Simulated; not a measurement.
Reactions of CH6BNS, SMILES `CB(N)S`.

Calculated with an electronic-structure code (gas phase, PBE0-D4/def2-TZVP geometries, no zero-point term in ΔE). CCSD(T)/CBS is the MP2 limit (def2-TZVPP, def2-QZVPP) plus CCSD(T) − MP2 in def2-TZVPP, frozen cores. This one scheme is used for every species, atoms too. Functionals use def2-TZVPP. No spin–orbit coupling; open shells (•) take unrestricted orbitals. Spin–orbit coupling would lower the free atoms: a little for B, C, S. def2 core potentials past Kr. For Br, Te outer-core shells are correlated without core-valence functions, so the limit isn't a true one: a few kJ/mol of doubt a bond, and 10 to 20 or more in all where bonds break to atoms. Scalar relativity is left out up to krypton. Each species was taken in one conformer, which may not be the lowest.

| reaction | PBE-D4 (kcal/mol) | PBE0-D4 (kcal/mol) | B2PLYP (kcal/mol) |
| --- | --- | --- | --- |
| `CB(N)S` + HBr → `CB(N)Br` + H₂S | -4.5 | -5.0 | -5.7 |
| `CB(N)S` + H₂ → `CBS` + NH₃ | 20.8 | 20.4 | 19.7 |
| `CB(N)S` → `[CH2]` (triplet) + `NBS` | 115.5 | 113.6 | 111.4 |
| `CB(N)S` + H₂ → `NBS` + CH₄ | -5.8 | -6.3 | -8.0 |
| `CB(N)S` → B• + C• + 6 H• + N• + S• | 910.5 | 897.1 | 884.5 |
| `CB(N)S` + H₂O → `CB(O)S` + NH₃ | -3.2 | -2.9 | -3.8 |
| `CB(N)S` + H₂Te → `CB(N)[TeH]` + H₂S | 3.7 | 3.8 | 3.9 |
| `CB(N)S` → `N[B]S`• + `[CH3]`• | 105.8 | 105.7 | 104.8 |
| `CB(N)S` + `O[SiH3]` → `NB(S)O[SiH3]` + CH₄ | -25.5 | -26.3 | -27.6 |
| `CB(N)S` + `OBF` → `COBF` + `NBS` | 22.4 | 23.0 | 21.7 |

Problem. Give the CCSD(T)/CBS values in the same order. (Estimate.)

Solution. The calculation gave: -6.0, 20.2, 114.1, -6.2, 889.8, -2.8, 2.2, 109.0, -26.9, 23.2 kcal/mol.

Largest T1 diagnostic: 0.014, for `N[B]S`•.

Wall times of runs on species here (2 to 11 atoms): PBE0-D4/def2-TZVPP single point (20 runs), 0.05 to 4.8 s each on 2 to 4 threads; PBE0-D4/def2-TZVP vibrational analysis (18 runs), 0.15 s to 1.9 min each on 2 to 4 threads, plus one NVIDIA H100 GPU for one of the runs. They ran on various AMD EPYC and Intel Xeon processors (where recorded). Some hosts and some GPUs were shared with other jobs. The program was a development build.
